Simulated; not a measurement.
Consider the ligand exchange at the Si–N bond: `C=N/C=N/[SiH3]` + `[OH][SnH2][OH]` → `[OH][SnH2][O][SiH3]` + `C=NC=N`.

Computed with an electronic-structure code on PBE0-D4/def2-TZVP structures; ΔE is electronic, products minus reactants. CBS: MP2 limit from def2 TZ/QZ plus the TZ coupled-cluster correction, frozen cores. Functionals use def2-TZVPP. def2 core potentials past Kr. For Sn outer-core shells are correlated without core-valence functions, which leaves a few kJ/mol of doubt a bond. Each species was taken in one conformer, which may not be the lowest.

CCSD(T)/CBS gives -66.8 kJ/mol.

Q: Another level gave -62.3 kJ/mol. Which?
A. HF/def2-TZVPP
B. SCS-MP2/def2-TZVPP
C. ωB97M-V/def2-TZVPP
D. PBE0-D4/def2-TZVPP

A: C. ωB97M-V -62.3, SCS-MP2/def2-TZVPP -67.5, HF/def2-TZVPP -77.4, PBE0-D4 -58.1 kJ/mol.

Largest T1 diagnostic among the species: 0.015.

In def2-TZVPP, CCSD(T) changes the Hartree–Fock value by +9.3 kJ/mol (the triples alone add +1.7 kJ/mol) and MP2 changes it by +13.9 kJ/mol. From PBE to PBE0 (25 % exact exchange), in def2-TZVPP and without D4, ΔE moves by −6.0 kJ/mol.

CCSD(T)/CBS has its own doubt, a few kJ/mol and more with outer-core shells, so smaller differences from it don't rank the levels.

Wall times of runs on species here (7 to 11 atoms): PBE0-D4/def2-TZVPP single point (4 runs), 1.1 to 2.7 s each; CCSD(T)/def2-TZVPP single point (4 runs), 28 s to 2.8 min each. They ran on 2 to 4 threads of Arm Neoverse V1 or Arm Neoverse V2 (where recorded). Some hosts were shared, and the program was a development build.
